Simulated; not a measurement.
Reaction (substitution at a C–Ge bond): `[GeH3][CH]1[SiH2][SiH2]1` + HCl → `ClC1[SiH2][SiH2]1` + GeH₄

Program: an electronic-structure code. Geometries: PBE0-D4/def2-TZVP. ΔE: electronic, gas phase. CCSD(T)/CBS is the MP2 limit (def2-TZVPP, def2-QZVPP) plus CCSD(T) − MP2 in def2-TZVPP, frozen cores. This one scheme is used for every species. DFT in def2-TZVPP. For Ge outer-core shells are correlated without core-valence functions, which leaves a few kJ/mol of doubt a bond. Scalar relativity is left out up to krypton. Close contacts that the SMILES don't draw, and that count in the energies: H···Si 1.61 Å in `ClC1[SiH2][SiH2]1`.

`[GeH3][CH]1[SiH2][SiH2]1`:

Cartesian coordinates in Å:
```
Ge -1.064 -1.188 -0.816
C 0.186 -0.425 0.458
Si -0.145 1.332 1.086
Si 1.569 0.687 -0.208
H -0.429 -2.379 -1.558
H -2.346 -1.660 -0.105
H -1.440 -0.107 -1.847
H 0.478 -1.158 1.209
H 0.038 1.553 2.540
H -1.359 1.994 0.552
H 1.595 0.883 -1.677
H 2.918 0.469 0.366
```

HCl:

Cartesian coordinates in Å:
```
Cl -0.288 0.074 -0.566
H 0.288 -0.074 0.566
```

`ClC1[SiH2][SiH2]1`:

Z-matrix (Å, degrees):
```
Si
C 1 1.843
Si 1 2.529 2 50.1
H 1 1.478 2 116.4 3 -115.9
H 1 1.477 2 119.4 3 100.9
H 1 1.613 2 93.5 3 -13.1
Cl 2 1.780 1 114.7 3 114.5
H 2 1.086 1 116.7 3 -114.5
H 3 1.531 1 76.5 2 102.3
```

GeH₄:

```xyz
5

Ge    0.000    0.000    0.000
H     0.113    1.501   -0.297
H    -1.150   -0.598   -0.821
H    -0.277   -0.206    1.495
H     1.314   -0.697   -0.377
```

CCSD(T)/CBS gives +126.1 kJ/mol.

Problem. Another level gave +116.3 kJ/mol. Which?
A. PBE0/def2-TZVPP
B. HF/def2-TZVPP
C. r2SCAN-D4/def2-TZVPP
D. PBE/def2-TZVPP

Solution. A. PBE0 116.3, HF/def2-TZVPP 129.2, PBE 104.3, r2SCAN-D4 122.4 kJ/mol.

Largest T1 diagnostic among the species: 0.015.

From PBE to PBE0 (25 % exact exchange), in def2-TZVPP and without D4, ΔE moves by +11.9 kJ/mol.

CCSD(T)/CBS has its own doubt, a few kJ/mol and more with outer-core shells, so smaller differences from it don't rank the levels.

Wall-clock times of runs on species here (2 to 12 atoms): PBE0-D4/def2-TZVPP single point (4 runs), 0.2 to 5 s each on 2 to 4 threads; PBE0-D4/def2-TZVP relaxation (4 runs), 0.65 to 42 s each on 2 to 4 threads; CCSD(T)/def2-QZVPP single point (2 runs), 0.95 to 33 s each on 2 threads; CCSD(T)/def2-TZVPP single point (4 runs), 0.25 s to 2.3 min each on 2 to 4 threads. They ran on Arm Neoverse V1 or Intel Xeon Platinum 8488C (where recorded). Some hosts were shared with other jobs. The program was a development build.
